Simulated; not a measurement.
Program: an electronic-structure code. Geometries: PBE0-D4/def2-TZVP. ΔE: electronic, gas phase. CCSD(T)/CBS adds triple-zeta CCSD(T) − MP2 to the extrapolated MP2 energy (def2 sets, frozen cores). This one scheme is used for every species. Functionals use def2-TZVPP. B3LYP here is the variant with VWN-RPA as its local correlation; programs differ in this. For Ge outer-core shells are correlated without core-valence functions, which leaves a few kJ/mol of doubt a bond. Scalar relativity is left out up to krypton. One conformer a species, not always the lowest.

`C#[C][GeH2][NH2]` + `CN[SiH](N)F` → `[NH2][GeH2][NH][SiH](N)F` + `C#CC`  (formal exchange of groups at a Ge–C bond)

```tsv
level	ΔE (kJ/mol)
B3LYP-D4	-74.6
ωB97M-V	-72.7
HF/def2-QZVPP	-64.1
SCS-MP2/def2-QZVPP	-68.9
```

(1) What does CCSD(T)/CBS give? (Estimate.)

Largest T1 diagnostic among the species: 0.012.

## Answers

(1) The calculation gave: -71.5 kJ/mol. The listed levels differ from it by -3.1, -1.2, 7.4, 2.6 kJ/mol.

In def2-TZVPP, CCSD(T) changes the Hartree–Fock value by −4.3 kJ/mol (the triples alone add −0.6 kJ/mol) and MP2 changes it by −8.2 kJ/mol. The D4 term adds −7.9 kJ/mol with B3LYP and −4.4 kJ/mol with PBE0; it sums over pairs of atoms, weighted by their polarisabilities, and B3LYP, whose exchange is more repulsive, gets the larger term.

CCSD(T)/CBS has its own doubt, a few kJ/mol and more with outer-core shells, so smaller differences from it don't rank the levels.

Wall times of runs on species here (7 to 14 atoms): PBE0-D4/def2-TZVPP single point (4 runs), 0.75 to 3 s each on 2 to 4 threads, plus one NVIDIA H100 GPU for one of the runs; PBE0-D4/def2-TZVP vibrational analysis (3 runs), 21 s to 2.3 min each on 2 to 4 threads. They ran on various AMD EPYC, Arm Neoverse and Intel Xeon processors. The hosts and some GPUs were shared with other jobs. The program was a development build.
